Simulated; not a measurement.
The numbers below are computed, except where a source is named.
Fm68+, configuration [Ar] 3d10 4s2 4p2. Code: a radial shooting solver on a logarithmic mesh with Libxc functionals. Model: Dirac Kohn-Sham, relativistic LDA (MacDonald-Vosko exchange, VWN5 correlation), spin-unpolarised, spherical densities, finite nucleus; open shells fill j = l - 1/2 first; Fermi nuclear charge, rms radius 5.89 fm (estimated from 0.836 A^(1/3) + 0.57 fm).

Unscreened Slater integrals over Kohn-Sham orbitals (hartree). Large and small components are both included. Empty in this configuration: 4p3/2.

\begin{tabular}{lr}
integral & value \\ \hline
F0(4p1/2,4p1/2) & 3.6297 \\
F0(4p1/2,4s1/2) & 3.5808 \\
G1(4p1/2,4s1/2) & 2.3341 \\
F0(4p1/2,3d5/2) & 4.4911 \\
G3(4p1/2,3d5/2) & 0.47321 \\
F0(4p1/2,3d3/2) & 4.5370 \\
G1(4p1/2,3d3/2) & 0.46332 \\
F0(4p1/2,4p3/2) & 3.4315 \\
G2(4p1/2,4p3/2) & 1.6124 \\
F0(4s1/2,4s1/2) & 3.5385 \\
F0(4s1/2,3d5/2) & 4.3865 \\
G2(4s1/2,3d5/2) & 0.44713 \\
F0(4s1/2,3d3/2) & 4.4272 \\
G2(4s1/2,3d3/2) & 0.43533 \\
F0(4s1/2,4p3/2) & 3.3946 \\
G1(4s1/2,4p3/2) & 2.1823 \\
F0(3d5/2,3d5/2) & 7.3316 \\
F2(3d5/2,3d5/2) & 3.7792 \\
F4(3d5/2,3d5/2) & 2.4420 \\
F0(3d5/2,3d3/2) & 7.4923 \\
F2(3d5/2,3d3/2) & 3.8252 \\
G2(3d5/2,3d3/2) & 3.6853 \\
G4(3d5/2,3d3/2) & 2.3792 \\
F0(3d5/2,4p3/2) & 4.1403 \\
F2(3d5/2,4p3/2) & 1.2333 \\
G1(3d5/2,4p3/2) & 0.39110 \\
G3(3d5/2,4p3/2) & 0.40153 \\
F0(3d3/2,3d3/2) & 7.6691 \\
F2(3d3/2,3d3/2) & 3.8899 \\
F0(3d3/2,4p3/2) & 4.1790 \\
F2(3d3/2,4p3/2) & 1.2003 \\
G1(3d3/2,4p3/2) & 0.38979 \\
G3(3d3/2,4p3/2) & 0.38993 \\
F0(4p3/2,4p3/2) & 3.2746 \\
F2(4p3/2,4p3/2) & 1.6745 \\
\end{tabular}

Cost: the calculation behind this needed 0.07 s of wall time on one thread (processor not recorded).
